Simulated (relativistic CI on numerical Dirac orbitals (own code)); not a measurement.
# Inner-shell lines of Sg⁷⁴⁺

These numbers are calculated, not measured: Dirac-Coulomb-Breit CI, orbitals from a KLI potential per configuration, model QED (radiative potential, 1s self-energy scaled to tabulated hydrogen-like ionisation energies), valence Slater integrals scaled by 0.85 (own radial code, finite nucleus).

Configuration list (outside the closed core [Ne] 3s2 3d10): 3p⁶4s²4p², 3p⁵4s²4p²4d, 3p⁵4s²4p²5s, 3p⁵4s²4p²5d, 3p⁵4s4p³5s, 3p⁶4s4p³. Levels of other configurations are missing.

The table holds the strongest lines. The upper levels have an inner-shell vacancy. Auger decay, open to those above the ionisation limit, is not computed, and radiative decays to configurations outside the model are missing too. Absolute energies can be off by a few tenths of a per cent, and at this charge the scaling can make term splittings too narrow, so close lines can change order. LS names give the leading component, which can be well under half, for lower levels too. Brackets number the levels in order of energy.

| E (eV) | Upper | Lower | A (s⁻¹) | gA (s⁻¹) |
| --- | --- | --- | --- | --- |
| 5783.2 | 3p⁵4s²4p²4d ³F°3 [54] | 3p⁶4s²4p² ¹D2 [3] | 1.85e+14 | 1.29e+15 |
| 5783.8 | 3p⁵4s²4p²4d ³P°2 [51] | 3p⁶4s²4p² ³P1 [2] | 2.79e+14 | 1.40e+15 |
| 5789.0 | 3p⁵4s²4p²4d ¹D°2 [59] | 3p⁶4s²4p² ¹D2 [3] | 1.88e+14 | 9.40e+14 |
| 5790.8 | 3p⁵4s²4p²4d ³D°3 [102] | 3p⁶4s²4p² ³P2 [6] | 5.97e+14 | 4.18e+15 |
| 5791.7 | 3p⁵4s²4p²4d ³D°1 [22] | 3p⁶4s²4p² ³P0 [1] | 6.37e+14 | 1.91e+15 |
| 5793.6 | 3p⁵4s²4p²4d ³D°3 [63] | 3p⁶4s²4p² ¹D2 [3] | 3.84e+14 | 2.69e+15 |
| 5793.8 | 3p⁵4s²4p²4d ³D°2 [57] | 3p⁶4s²4p² ³P1 [2] | 3.03e+14 | 1.51e+15 |
| 5803.1 | 3p⁵4s²4p²4d ³P°2 [105] | 3p⁶4s²4p² ³P2 [6] | 4.04e+14 | 2.02e+15 |
| 5803.5 | 3p⁵4s²4p²4d ¹D°2 [68] | 3p⁶4s²4p² ¹D2 [3] | 4.17e+14 | 2.09e+15 |
| 7638.8 | 3p⁵4s²4p²4d ¹F°3 [167] | 3p⁶4s²4p² ¹D2 [3] | 2.03e+14 | 1.42e+15 |
| 7651.2 | 3p⁵4s²4p²4d ³P°2 [297] | 3p⁶4s²4p² ³P2 [6] | 1.98e+14 | 9.91e+14 |
| 7653.6 | 3p⁵4s²4p²4d ³D°3 [299] | 3p⁶4s²4p² ³P2 [6] | 2.19e+14 | 1.54e+15 |
| 7821.7 | 3p⁵4s²4p²5d ³D°1 [129] | 3p⁶4s²4p² ³P0 [1] | 3.49e+14 | 1.05e+15 |
| 7828.3 | 3p⁵4s²4p²5d ³D°3 [229] | 3p⁶4s²4p² ¹D2 [3] | 2.02e+14 | 1.41e+15 |
| 7828.8 | 3p⁵4s²4p²5d ¹D°2 [230] | 3p⁶4s²4p² ¹D2 [3] | 3.14e+14 | 1.57e+15 |
| 7828.9 | 3p⁵4s²4p²5d ³D°1 [219] | 3p⁶4s²4p² ³P1 [2] | 3.05e+14 | 9.14e+14 |
| 7829.6 | 3p⁵4s²4p²5d ³D°2 [220] | 3p⁶4s²4p² ³P1 [2] | 2.24e+14 | 1.12e+15 |
| 7830.3 | 3p⁵4s²4p²5d ¹P°1 [232] | 3p⁶4s²4p² ¹D2 [3] | 3.35e+14 | 1.00e+15 |
| 7836.4 | 3p⁵4s²4p²5d ³D°3 [339] | 3p⁶4s²4p² ³P2 [6] | 2.06e+14 | 1.44e+15 |
| 7837.7 | 3p⁵4s²4p²5d ³P°2 [342] | 3p⁶4s²4p² ³P2 [6] | 2.58e+14 | 1.29e+15 |

Timing: the run behind this took 1.3 s (wall time) on one thread (processor not recorded).
